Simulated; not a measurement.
Reactions of `B[SiH2][SiH](C)N`.

Program: an electronic-structure code. Geometries: PBE0-D4/def2-TZVP. ΔE: electronic, gas phase. CCSD(T)/CBS adds triple-zeta CCSD(T) − MP2 to the extrapolated MP2 energy (def2 sets, frozen cores). This one scheme is used for every species. DFT in def2-TZVPP. One conformer a species, not always the lowest.

```csv
reaction,ωB97M-V (eV),CCSD/CBS(def2) (eV),CCSD(T)/CBS(def2) (eV)
`B[SiH2][SiH](C)N` + `N[SiH2]F` → `B[SiH2]N[SiH2]F` + `C[SiH2]N`,-0.48,-0.42,-0.41
`B[SiH2][SiH](C)N` + `CB[SiH3]` → `B[SiH2]B(C)[SiH3]` + `C[SiH2]N`,0.08,0.08,0.08
`B[SiH2][SiH](C)N` + HCl → `B[SiH2]Cl` + `C[SiH2]N`,-0.96,-0.97,-0.91
`B[SiH2][SiH](C)N` + `O[SiH2]F` → `B[SiH2]O[SiH2]F` + `C[SiH2]N`,-1.01,-1.06,-0.99
`B[SiH2][SiH](C)N` + ethanol → `B[SiH2]OCC` + `C[SiH2]N`,-0.86,-0.88,-0.82
```

Largest T1 diagnostic: 0.015, for `B[SiH2]B(C)[SiH3]`.

Wall-clock times of runs on species here: PBE0-D4/def2-TZVP vibrational analysis (9 runs), 1.5 s to 3.8 min each. They ran on 2 to 4 threads of Arm Neoverse V2 (where recorded). Some shared hosts; development build.
